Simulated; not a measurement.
Species: hydrogen fluoride with 1 H2O, sum formula H3OF, charge 0, multiplicity 1. 
Coordinates optimised at B3LYP-D3(BJ)/def2-TZVP:
SMILES: F.O
```xyz
5

F      0.4907     0.3324    -1.2712
H      0.0969     0.1289    -0.4371
O     -0.5016    -0.2696     1.0929
H     -0.3958    -1.1993     1.3235
H     -0.1045     0.2356     1.8112
```
Charge 0, spin multiplicity 1.

Computed values are from the program. Valence correlation only, unless marked. Open shells are spin-unrestricted. Spin-orbit coupling is left out. No relativistic terms. Basis-set limits of correlation are two-point, X^-3; Hartree-Fock from the larger set. The bracket is a focal-point correction in the basis named.

The atomisation energy De is 383.6 kcal/mol at CCSD(T)/CBS(def2-TZVPPD,def2-QZVPPD) and the vertical ionisation energy (to the doublet) is 13.94 eV at RI-MP2/CBS(aug-cc-pVTZ,aug-cc-pVQZ)+[CCSD(T)-MP2]/aug-cc-pVTZ. The vertical triplet-singlet gap is 8.04 eV at RI-MP2/CBS(aug-cc-pVTZ,aug-cc-pVQZ)+[CCSD(T)-MP2]/aug-cc-pVTZ and the total energy comes out as -176.7821 Eh at CCSD(T)/CBS(def2-TZVPPD,def2-QZVPPD). The dipole moment is 4.17 D at CCSD(T)/aug-cc-pVDZ and the T1 diagnostic comes out as 0.010 at CCSD/def2-QZVPPD.
